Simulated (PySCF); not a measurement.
AlH2BrO2

AlH2BrO2 is a small molecule, neutral, singlet. The structure, one conformer, was relaxed in the gas phase by PBE0-D3(BJ)/def2-SVP. No frequency run checks that it is a minimum.

SMILES: [OH][Al]([OH])[Br]

Coordinates in Å:
```
O1     -0.487   -0.319    1.577
Al2     0.271   -0.131    0.080
O3     -0.546    0.599   -1.208
Br4     2.375   -0.878   -0.120
H5     -1.392   -0.056    1.754
H6     -0.207    0.719   -2.096
```

Shieldings: GIAO PBE0/pcSseg-2. Shifts are against computed references at the same level: H TMS (σ 31.24 ppm). Core levels by delta-SCF with SCAN, pcX-2 on the ionised atom and pcseg-1 elsewhere, spin-free X2C (2p3/2 is the spin-free 2p value less a third of a first-order spin-orbit splitting); from the vacuum level, for chosen atoms.

Problem. Give the shieldings and core levels atom by atom.

Solution. 
```json
{"atoms": "O1", "bonded to": "1 Al + 1 H", "σ (ppm)": "305.7", "δ (ppm)": "-", "core level (eV)": "1s 538.48"}
{"atoms": "Al2", "bonded to": "1 Br + 2 O", "σ (ppm)": "442.8", "δ (ppm)": "-", "core level (eV)": "2p3/2 81.62"}
{"atoms": "O3", "bonded to": "1 Al + 1 H", "σ (ppm)": "285.0", "δ (ppm)": "-", "core level (eV)": "1s 538.50"}
{"atoms": "Br4", "bonded to": "1 Al", "σ (ppm)": "2841.2", "δ (ppm)": "-", "core level (eV)": "-"}
{"atoms": "H5", "bonded to": "1 O", "σ (ppm)": "29.84", "δ (ppm)": "1.40", "core level (eV)": "-"}
{"atoms": "H6", "bonded to": "1 O", "σ (ppm)": "29.42", "δ (ppm)": "1.83", "core level (eV)": "-"}
```

Values are those of this one static structure; atoms that internal rotation interchanges would show their mean in an NMR spectrum.

Problem. By CAM-B3LYP/def2-SVPD (TDDFT singlets, Tamm-Dancoff triplets, ionisation by delta-SCF), where does absorption start, and what does vertical ionisation take?

Solution. The lowest singlet lies at 6.52 eV (f 0.037), the strongest of the first 6 at 7.88 eV (f 0.055), the lowest triplet at 6.24 eV; vertical ionisation takes 11.28 eV.

Shieldings and excitations lack spin-orbit coupling, which matters at and next to atoms heavier than Zn.

Cost: 3 timed runs behind this (inputs of 6 atoms) took 19 s to 1.8 min of wall time each, on one thread of Arm Neoverse N1. Of these: PBE0/pcSseg-2 NMR shielding, 31 s; TDDFT CAM-B3LYP/def2-SVPD, 1.8 min. Each time covers all that its run computed. The hosts were shared with other jobs, which can slow a run.
